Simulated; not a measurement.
Effect of the nuclear size on the seaborgium ion Sg+, [Rn] 5f14 6d3 7s2. Method: Dirac Kohn-Sham, PBE, spin-unpolarised, spherical densities, finite nucleus; open shells fill j = l - 1/2 first; Fermi nuclear charge, rms radius 5.97 fm; computed with a radial shooting solver on a logarithmic mesh with Libxc functionals. The rms radius is varied about that value; shifts are against it.

[
 {"rms radius (fm)": "4.827", "total energy shift (eV)": "-520", "density at nucleus (e/bohr^3)": "2.433e+07", "1s1/2 shift (meV)": "-191000", "2s1/2 shift (meV)": "-37800", "6s1/2 shift (meV)": "-152", "6p1/2 shift (meV)": "-8.67", "7s1/2 shift (meV)": "-14.9", "6d3/2 shift (meV)": "8.78", "7p1/2 (empty) shift (meV)": "2.12"},
 {"rms radius (fm)": "5.7339", "total energy shift (eV)": "-108", "density at nucleus (e/bohr^3)": "2.119e+07", "1s1/2 shift (meV)": "-39700", "2s1/2 shift (meV)": "-7850", "6s1/2 shift (meV)": "-31.6", "6p1/2 shift (meV)": "-1.82", "7s1/2 shift (meV)": "-3.09", "6d3/2 shift (meV)": "1.82", "7p1/2 (empty) shift (meV)": "0.439"},
 {"rms radius (fm)": "5.9666", "total energy shift (eV)": "0", "density at nucleus (e/bohr^3)": "2.053e+07", "1s1/2 shift (meV)": "0.000", "2s1/2 shift (meV)": "0.000", "6s1/2 shift (meV)": "0.000", "6p1/2 shift (meV)": "0.000", "7s1/2 shift (meV)": "0.000", "6d3/2 shift (meV)": "0.000", "7p1/2 (empty) shift (meV)": "0.000"},
 {"rms radius (fm)": "6.4738", "total energy shift (eV)": "239", "density at nucleus (e/bohr^3)": "1.922e+07", "1s1/2 shift (meV)": "87500", "2s1/2 shift (meV)": "17300", "6s1/2 shift (meV)": "69.6", "6p1/2 shift (meV)": "4.04", "7s1/2 shift (meV)": "6.81", "6d3/2 shift (meV)": "-4.02", "7p1/2 (empty) shift (meV)": "-0.966"},
 {"rms radius (fm)": "7.3091", "total energy shift (eV)": "639", "density at nucleus (e/bohr^3)": "1.743e+07", "1s1/2 shift (meV)": "235000", "2s1/2 shift (meV)": "46400", "6s1/2 shift (meV)": "186", "6p1/2 shift (meV)": "10.9", "7s1/2 shift (meV)": "18.2", "6d3/2 shift (meV)": "-10.8", "7p1/2 (empty) shift (meV)": "-2.58"}
]

Slopes of the eigenvalues against <r^2> in GHz/fm^2, as finite differences over the two radii next to the reference (eigenvalue slopes, not the field-shift constants of lines): 1s1/2 3400000, 2s1/2 673000, 6s1/2 2710, 6p1/2 157, 7s1/2 265, 6d3/2 -157, 7p1/2 (empty) -37.6.

Time and hardware: 5 timed runs behind this needed 0.17 s of wall time each, on one thread (processor not recorded).
